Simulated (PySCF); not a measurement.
PySCF input for Si(F)(Me)(SiH3)2 (CH9FSi3), SMILES C[Si](F)([SiH3])[SiH3], M06-2X/def2-TZVP. The structure is a stationary point at PBE0-D3(BJ)/def2-SVP.

```python
import numpy as np
from pyscf import gto, scf, dft, lo
from pyscf.data import radii
from pyscf.prop.polarizability import rks as pol

mol = gto.M(
    atom='''
    C    -1.11256261    1.83838539   -0.00000001
    Si    0.09887657    0.41039381    0.00000000
    F     1.62065454    1.03040236    0.00000000
    Si   -0.14063267   -0.90259294   -1.93258846
    Si   -0.14063267   -0.90259294    1.93258847
    H    -0.97598006    2.46821973    0.89268311
    H    -2.14730138    1.45993523   -0.00000001
    H    -0.97598005    2.46821973   -0.89268314
    H     0.85684593   -2.01585590   -1.94746544
    H    -1.51640394   -1.49443956   -1.94138370
    H     0.03065260   -0.07631423   -3.16813907
    H     0.85684593   -2.01585589    1.94746545
    H     0.03065259   -0.07631421    3.16813907
    H    -1.51640395   -1.49443955    1.94138371
    ''',
    basis='def2-TZVP',
    charge=0,
    spin=0,
    symmetry=True,
    max_memory=1600,
    verbose=4,
)
mf = dft.RKS(mol, xc='m06-2x').density_fit(auxbasis='def2-universal-jkfit')
mf.grids.level = 4
mf.conv_tol = 1e-10
mf.max_cycle = 100
mf.kernel()
mf.analyze()

dm = mf.make_rdm1()
dma, dmb = (dm[0], dm[1]) if dm.ndim == 3 else (dm / 2, dm / 2)
S, Zs, sl = mol.intor('int1e_ovlp'), mol.atom_charges(), mol.aoslice_by_atom()[:, 2:]
def atom_sum(d, blocks=sl):
    return np.array([d[p0:p1].sum() for p0, p1 in blocks])
pop = {'Mulliken': (atom_sum(np.diag(dma @ S)), atom_sum(np.diag(dmb @ S)))}
for name, c in (('lowdin', lo.orth_ao(mol, 'lowdin', pre_orth_ao=None)), ('meta_lowdin', lo.orth_ao(mol, 'meta_lowdin'))):
    c = S @ c
    pop[name] = (atom_sum(np.diag(c.T @ dma @ c)), atom_sum(np.diag(c.T @ dmb @ c)))
orbo = mf.mo_coeff[:, mf.mo_occ > 0]
c = S @ lo.vec_lowdin(lo.iao.iao(mol, orbo), S)
ref = lo.iao.reference_mol(mol).aoslice_by_atom()[:, 2:]
pop['IAO'] = (atom_sum(np.diag(c.T @ dma @ c), ref), atom_sum(np.diag(c.T @ dmb @ c), ref))
for name, (a, b) in pop.items():
    print(name, 'charges', (Zs - a - b).round(4), 'spin', (a - b).round(4))
PS, RS = (dma + dmb) @ S, (dma - dmb) @ S
mayer = np.array([[(PS[a:b, c:d] * PS[c:d, a:b].T + RS[a:b, c:d] * RS[c:d, a:b].T).sum() for c, d in sl] for a, b in sl])
c = S @ lo.orth_ao(mol, 'lowdin', pre_orth_ao=None)
wa, wb = c.T @ dma @ c, c.T @ dmb @ c
wiberg = np.array([[2 * (wa[a:b, e:f]**2 + wb[a:b, e:f]**2).sum() for e, f in sl] for a, b in sl])
for i in range(mol.natm):
    for j in range(i):
        if max(mayer[i, j], wiberg[i, j]) > 0.1:
            print(f'bond order {mol.atom_symbol(j)}{j + 1}-{mol.atom_symbol(i)}{i + 1}: Mayer {mayer[i, j]:.3f}, Wiberg (Lowdin) {wiberg[i, j]:.3f}')
# multipoles about the centre of nuclear charge
Zn = np.array([gto.charge(mol.atom_pure_symbol(i)) for i in range(mol.natm)])
O = Zn @ mol.atom_coords() / Zn.sum()
R = mol.atom_coords() - O
with mol.with_common_orig(O):
    r, rr = mol.intor('int1e_r'), mol.intor('int1e_rr').reshape(3, 3, mol.nao, mol.nao)
dip = (Zs @ R - np.einsum('xij,ij->x', r, dma + dmb)) * 2.541746473
q2 = np.einsum('a,ax,ay->xy', Zs, R, R) - np.einsum('xyij,ij->xy', rr, dma + dmb)
quad = (1.5 * q2 - 0.5 * np.trace(q2) * np.eye(3)) * 1.3450342
print('dipole / D', dip.round(4), 'traceless quadrupole (Buckingham) / D A', quad.round(4))
# charges fitted to the electrostatic potential on shells of 1.4 to 2.0 van der Waals radii
rv = radii.VDW[Zn]
leb = dft.LebedevGrid.MakeAngularGrid(50)[:, :3]
pts = np.vstack([p for s in (1.4, 1.6, 1.8, 2.0) for i in range(mol.natm) for p in [mol.atom_coord(i) + s * rv[i] * leb]
                 for p in [p[(np.linalg.norm(p[:, None] - mol.atom_coords(), axis=2) >= s * rv - 1e-6).all(1)]]])
A = 1 / np.linalg.norm(pts[:, None] - mol.atom_coords(), axis=2)
V = A @ Zs - np.hstack([np.einsum('gij,ij->g', mol.intor('int1e_grids', grids=p), dma + dmb) for p in np.array_split(pts, 40)])
n = mol.natm
esp = np.linalg.solve(np.block([[A.T @ A, np.ones((n, 1))], [np.ones((1, n)), np.zeros((1, 1))]]), np.r_[A.T @ V, mol.charge])[:n]
print('ESP charges', esp.round(4))
p = pol.Polarizability(mf)
p.max_cycle_cphf = 60
try:
    alpha = p.polarizability()
except RuntimeError as err:
    print('polarisability failed:', err)
```

Output:

```
PySCF version 2.14.0

[INPUT] verbose = 4
[INPUT] num. atoms = 14
[INPUT] num. electrons = 66
[INPUT] charge = 0
[INPUT] spin (= nelec alpha-beta = 2S) = 0
[INPUT] symmetry True subgroup None
[INPUT] Mole.unit = angstrom
[INPUT] Symbol           X                Y                Z      unit          X                Y                Z       unit  Magmom
[INPUT]  1 C     -1.112562610000   1.838385390000  -0.000000010000 AA   -2.102438629331   3.474044898502  -0.000000018897 Bohr   0.0
[INPUT]  2 Si     0.098876570000   0.410393810000   0.000000000000 AA    0.186849637436   0.775531904117   0.000000000000 Bohr   0.0
[INPUT]  3 F      1.620654540000   1.030402360000   0.000000000000 AA    3.062593223133   1.947178258505   0.000000000000 Bohr   0.0
[INPUT]  4 Si    -0.140632670000  -0.902592940000  -1.932588460000 AA   -0.265757230466  -1.705653458566  -3.652062900895 Bohr   0.0
[INPUT]  5 Si    -0.140632670000  -0.902592940000   1.932588470000 AA   -0.265757230466  -1.705653458566   3.652062919792 Bohr   0.0
[INPUT]  6 H     -0.975980060000   2.468219730000   0.892683110000 AA   -1.844335016437   4.664259304948   1.686926593925 Bohr   0.0
[INPUT]  7 H     -2.147301380000   1.459935230000  -0.000000010000 AA   -4.057811515101   2.758877744304  -0.000000018897 Bohr   0.0
[INPUT]  8 H     -0.975980050000   2.468219730000  -0.892683140000 AA   -1.844334997539   4.664259304948  -1.686926650617 Bohr   0.0
[INPUT]  9 H      0.856845930000  -2.015855900000  -1.947465440000 AA    1.619204138648  -3.809415557589  -3.680176318656 Bohr   0.0
[INPUT] 10 H     -1.516403940000  -1.494439560000  -1.941383700000 AA   -2.865588140811  -2.824081478116  -3.668683495695 Bohr   0.0
[INPUT] 11 H      0.030652600000  -0.076314230000  -3.168139070000 AA    0.057925019006  -0.144212994107  -5.986915166834 Bohr   0.0
[INPUT] 12 H      0.856845930000  -2.015855890000   1.947465450000 AA    1.619204138648  -3.809415538691   3.680176337553 Bohr   0.0
[INPUT] 13 H      0.030652590000  -0.076314210000   3.168139070000 AA    0.057925000109  -0.144212956313   5.986915166834 Bohr   0.0
[INPUT] 14 H     -1.516403950000  -1.494439550000   1.941383710000 AA   -2.865588159709  -2.824081459218   3.668683514592 Bohr   0.0

nuclear repulsion = 360.181946722999
point group symmetry = Cs
symmetry origin: [ 2.57689928e-09 -1.43161078e-09  1.71793278e-09]
symmetry axis x: [ 1.00000000e+00  3.70878203e-09 -3.21559500e-10]
symmetry axis y: [ 3.70878203e-09 -1.00000000e+00 -4.34292573e-09]
symmetry axis z: [ 3.21559516e-10 -4.34292568e-09  1.00000000e+00]
num. orbitals of irrep A' = 133
num. orbitals of irrep A" = 94
number of shells = 97
number of NR pGTOs = 353
number of NR cGTOs = 227
basis = def2-TZVP
ecp = {}


******** <class 'pyscf.df.df_jk.DFSymAdaptedRKS'> ********
method = DFSymAdaptedRKS
initial guess = minao
damping factor = 0
level_shift factor = 0
DIIS = <class 'pyscf.scf.diis.CDIIS'>
diis_start_cycle = 1
diis_space = 8
diis_damp = 0
SCF conv_tol = 1e-10
SCF conv_tol_grad = None
SCF max_cycles = 100
direct_scf = False
XC library pyscf.dft.libxc version 7.1.2
    S. Lehtola, C. Steigemann, M. J. T. Oliveira, and M. A. L. Marques,  SoftwareX 7, 1–5 (2018)
XC functionals = m06-2x
    Y. Zhao and D. G. Truhlar,  Theor. Chem. Acc. 120, 215 (2008)
    Y. Zhao and D. G. Truhlar,  Theor. Chem. Acc. 120, 215 (2008)
radial grids:
    Treutler-Ahlrichs [JCP 102, 346 (1995); DOI:10.1063/1.469408] (M4) radial grids

becke partition: Becke, JCP 88, 2547 (1988); DOI:10.1063/1.454033
pruning grids: <function nwchem_prune>
grids dens level: 4
symmetrized grids: True
atomic radii adjust function: <function treutler_atomic_radii_adjust>
small_rho_cutoff = 0
Freeze 0 electrons in irreps []
    66 free electrons in irreps A' A"
Set gradient conv threshold to 1e-05
Initial guess from minao.
tot grids = 285576
******** <class 'pyscf.df.df.DF'> ********
auxbasis = def2-universal-jkfit
init E= -1011.72552869483
HOMO (A") = -0.273189676359706  LUMO (A') = -0.0466593206439947  gap/eV = 6.16420
cycle= 1 E= -1011.79972541057  delta_E= -0.0742  |g|= 0.532  |ddm|= 2.59
HOMO (A") = -0.324317564953612  LUMO (A') = -0.0107721612609177  gap/eV = 8.53201
cycle= 2 E= -1011.79294837247  delta_E= 0.00678  |g|= 0.652  |ddm|= 0.612
HOMO (A") = -0.318648879443874  LUMO (A') = 0.000892991314643906  gap/eV = 8.69518
cycle= 3 E= -1011.85696622356  delta_E= -0.064  |g|= 0.0488  |ddm|= 0.341
HOMO (A") = -0.315797394602837  LUMO (A') = 0.00489641747218442  gap/eV = 8.72652
cycle= 4 E= -1011.85739067516  delta_E= -0.000424  |g|= 0.0269  |ddm|= 0.0526
HOMO (A") = -0.317119804435071  LUMO (A') = 0.00458230399211653  gap/eV = 8.75396
cycle= 5 E= -1011.85756281463  delta_E= -0.000172  |g|= 0.00601  |ddm|= 0.022
HOMO (A") = -0.317491923500642  LUMO (A') = 0.00447149058225211  gap/eV = 8.76107
cycle= 6 E= -1011.85757170952  delta_E= -8.89e-06  |g|= 0.00105  |ddm|= 0.00443
HOMO (A") = -0.317362483661649  LUMO (A') = 0.00458995476292223  gap/eV = 8.76077
[...]
pop of  1 Si 4f-1         0.00143
pop of  1 Si 4f+0         0.00052
pop of  1 Si 4f+1         0.00041
pop of  1 Si 4f+2         0.00039
pop of  1 Si 4f+3         0.00089
pop of  2 F 1s            1.99999
pop of  2 F 2s            1.84642
pop of  2 F 3s            0.00158
pop of  2 F 4s            0.00042
pop of  2 F 5s            0.00003
pop of  2 F 2px           1.80398
pop of  2 F 2py           1.91497
pop of  2 F 2pz           1.94192
pop of  2 F 3px           0.00102
pop of  2 F 3py           0.00350
pop of  2 F 3pz           0.00474
pop of  2 F 4px           0.00116
pop of  2 F 4py           0.00047
pop of  2 F 4pz           0.00036
pop of  2 F 3dxy          0.00231
pop of  2 F 3dyz          0.00025
pop of  2 F 3dz^2         0.00098
pop of  2 F 3dxz          0.00147
pop of  2 F 3dx2-y2       0.00234
pop of  2 F 4dxy          0.00037
pop of  2 F 4dyz          0.00003
pop of  2 F 4dz^2         0.00016
pop of  2 F 4dxz          0.00023
pop of  2 F 4dx2-y2       0.00037
pop of  2 F 4f-3          0.00009
pop of  2 F 4f-2          0.00002
pop of  2 F 4f-1          0.00001
pop of  2 F 4f+0          0.00002
pop of  2 F 4f+1          0.00005
pop of  2 F 4f+2          0.00002
pop of  2 F 4f+3          0.00006
pop of  3 Si 1s           1.99999
pop of  3 Si 2s           1.99969
pop of  3 Si 3s           1.11682
pop of  3 Si 4s           0.00257
pop of  3 Si 5s           0.00025
pop of  3 Si 2px          1.99993
pop of  3 Si 2py          1.99993
pop of  3 Si 2pz          1.99993
pop of  3 Si 3px          0.84875
pop of  3 Si 3py          0.87412
pop of  3 Si 3pz          0.90300
pop of  3 Si 4px          0.00831
pop of  3 Si 4py          0.00802
pop of  3 Si 4pz          0.00727
pop of  3 Si 5px          0.00028
pop of  3 Si 5py          0.00030
pop of  3 Si 5pz          0.00029
pop of  3 Si 6px          0.00002
pop of  3 Si 6py          0.00002
pop of  3 Si 6pz          0.00001
pop of  3 Si 3dxy         0.00752
pop of  3 Si 3dyz         0.01013
pop of  3 Si 3dz^2        0.00686
pop of  3 Si 3dxz         0.00096
pop of  3 Si 3dx2-y2      0.00493
pop of  3 Si 4dxy         0.00195
pop of  3 Si 4dyz         0.00131
pop of  3 Si 4dz^2        0.00199
pop of  3 Si 4dxz         0.00047
pop of  3 Si 4dx2-y2      0.00057
pop of  3 Si 4f-3         0.00051
pop of  3 Si 4f-2         0.00011
pop of  3 Si 4f-1         0.00139
pop of  3 Si 4f+0         0.00015
pop of  3 Si 4f+1         0.00021
pop of  3 Si 4f+2         0.00013
pop of  3 Si 4f+3         0.00030
pop of  4 Si 1s           1.99999
pop of  4 Si 2s           1.99969
pop of  4 Si 3s           1.11682
pop of  4 Si 4s           0.00257
pop of  4 Si 5s           0.00025
pop of  4 Si 2px          1.99993
pop of  4 Si 2py          1.99993
pop of  4 Si 2pz          1.99993
pop of  4 Si 3px          0.84875
pop of  4 Si 3py          0.87412
pop of  4 Si 3pz          0.90300
pop of  4 Si 4px          0.00831
pop of  4 Si 4py          0.00802
pop of  4 Si 4pz          0.00727
pop of  4 Si 5px          0.00028
pop of  4 Si 5py          0.00030
pop of  4 Si 5pz          0.00029
pop of  4 Si 6px          0.00002
pop of  4 Si 6py          0.00002
pop of  4 Si 6pz          0.00001
pop of  4 Si 3dxy         0.00752
pop of  4 Si 3dyz         0.01013
pop of  4 Si 3dz^2        0.00686
pop of  4 Si 3dxz         0.00096
pop of  4 Si 3dx2-y2      0.00493
pop of  4 Si 4dxy         0.00195
pop of  4 Si 4dyz         0.00131
pop of  4 Si 4dz^2        0.00199
pop of  4 Si 4dxz         0.00047
pop of  4 Si 4dx2-y2      0.00057
pop of  4 Si 4f-3         0.00051
pop of  4 Si 4f-2         0.00011
pop of  4 Si 4f-1         0.00139
pop of  4 Si 4f+0         0.00015
pop of  4 Si 4f+1         0.00021
pop of  4 Si 4f+2         0.00013
pop of  4 Si 4f+3         0.00030
pop of  5 H 1s            0.86106
pop of  5 H 2s            0.00409
pop of  5 H 3s            0.00237
pop of  5 H 2px           0.00004
pop of  5 H 2py           0.00028
pop of  5 H 2pz           0.00036
pop of  6 H 1s            0.86114
pop of  6 H 2s            0.00332
pop of  6 H 3s            0.00227
pop of  6 H 2px           0.00064
pop of  6 H 2py           0.00011
pop of  6 H 2pz           0.00001
pop of  7 H 1s            0.86106
pop of  7 H 2s            0.00409
pop of  7 H 3s            0.00237
pop of  7 H 2px           0.00004
pop of  7 H 2py           0.00028
pop of  7 H 2pz           0.00036
pop of  8 H 1s            1.06483
pop of  8 H 2s            0.00308
pop of  8 H 3s            0.00046
pop of  8 H 2px           0.00170
pop of  8 H 2py           0.00211
pop of  8 H 2pz           0.00004
pop of  9 H 1s            1.07115
pop of  9 H 2s            0.00268
pop of  9 H 3s            0.00061
pop of  9 H 2px           0.00319
pop of  9 H 2py           0.00066
pop of  9 H 2pz           0.00003
pop of  10 H 1s           1.06551
pop of  10 H 2s           0.00304
pop of  10 H 3s           0.00044
pop of  10 H 2px          0.00010
pop of  10 H 2py          0.00111
pop of  10 H 2pz          0.00256
pop of  11 H 1s           1.06483
pop of  11 H 2s           0.00308
pop of  11 H 3s           0.00046
pop of  11 H 2px          0.00170
pop of  11 H 2py          0.00211
pop of  11 H 2pz          0.00004
pop of  12 H 1s           1.06551
pop of  12 H 2s           0.00304
pop of  12 H 3s           0.00044
pop of  12 H 2px          0.00010
pop of  12 H 2py          0.00111
pop of  12 H 2pz          0.00256
pop of  13 H 1s           1.07115
pop of  13 H 2s           0.00268
pop of  13 H 3s           0.00061
pop of  13 H 2px          0.00319
pop of  13 H 2py          0.00066
pop of  13 H 2pz          0.00003
 [note: PySCF takes these on meta-Lowdin orbitals]
 ** Mulliken atomic charges  **
charge of    0C =     -0.60011
charge of    1Si =      0.79793
charge of    2F =     -0.52936
charge of    3Si =      0.19103
charge of    4Si =      0.19103
charge of    5H =      0.13181
charge of    6H =      0.13251
charge of    7H =      0.13181
charge of    8H =     -0.07224
charge of    9H =     -0.07832
charge of   10H =     -0.07277
charge of   11H =     -0.07224
charge of   12H =     -0.07277
charge of   13H =     -0.07832
Dipole moment(X, Y, Z, Debye): -1.61638,  0.16048, -0.00000
Mulliken charges [-0.565   0.4763 -0.3527  0.0015  0.0015  0.1668  0.1636  0.1668 -0.0067
 -0.0126 -0.01   -0.0067 -0.01   -0.0126] spin [0. 0. 0. 0. 0. 0. 0. 0. 0. 0. 0. 0. 0. 0.]
lowdin charges [-0.4563 -0.0183 -0.0361  0.1374  0.1374  0.1355  0.1379  0.1355 -0.0281
 -0.0286 -0.0298 -0.0281 -0.0298 -0.0286] spin [0. 0. 0. 0. 0. 0. 0. 0. 0. 0. 0. 0. 0. 0.]
meta_lowdin charges [-0.6001  0.7979 -0.5294  0.191   0.191   0.1318  0.1325  0.1318 -0.0722
 -0.0783 -0.0728 -0.0722 -0.0728 -0.0783] spin [0. 0. 0. 0. 0. 0. 0. 0. 0. 0. 0. 0. 0. 0.]
IAO charges [-0.7348  0.8791 -0.5618  0.2806  0.2806  0.1602  0.1602  0.1602 -0.1013
 -0.1095 -0.1013 -0.1013 -0.1013 -0.1095] spin [0. 0. 0. 0. 0. 0. 0. 0. 0. 0. 0. 0. 0. 0.]
bond order C1-Si2: Mayer 0.950, Wiberg (Lowdin) 1.219
bond order Si2-F3: Mayer 0.998, Wiberg (Lowdin) 1.618
bond order Si2-Si4: Mayer 0.942, Wiberg (Lowdin) 1.072
bond order Si2-Si5: Mayer 0.942, Wiberg (Lowdin) 1.072
bond order C1-H6: Mayer 0.939, Wiberg (Lowdin) 0.896
bond order C1-H7: Mayer 0.930, Wiberg (Lowdin) 0.895
bond order C1-H8: Mayer 0.939, Wiberg (Lowdin) 0.896
bond order Si4-H9: Mayer 0.955, Wiberg (Lowdin) 0.961
bond order Si4-H10: Mayer 0.945, Wiberg (Lowdin) 0.957
bond order Si4-H11: Mayer 0.954, Wiberg (Lowdin) 0.959
bond order Si5-H12: Mayer 0.955, Wiberg (Lowdin) 0.961
bond order Si5-H13: Mayer 0.954, Wiberg (Lowdin) 0.959
bond order Si5-H14: Mayer 0.945, Wiberg (Lowdin) 0.957
dipole / D [-1.6164  0.1605 -0.    ] traceless quadrupole (Buckingham) / D A [[-2.236  -3.8806 -0.    ]
 [-3.8806  1.5425 -0.    ]
 [-0.     -0.      0.6935]]
ESP charges [-7.129e-01  6.777e-01 -3.255e-01 -6.920e-02 -6.920e-02  1.924e-01
  1.708e-01  1.924e-01 -9.200e-03 -1.890e-02 -1.000e-04 -9.200e-03
 -1.000e-04 -1.890e-02]
Isotropic polarizability 97.9290270531
Polarizability anisotropy 27.1379956351
 [note: PySCF takes this from the diagonal elements only; it leaves out the xy element, -4.52 bohr^3, so the full anisotropy is somewhat larger]
```

The run converged.

Cost: very roughly 6 core-minutes.
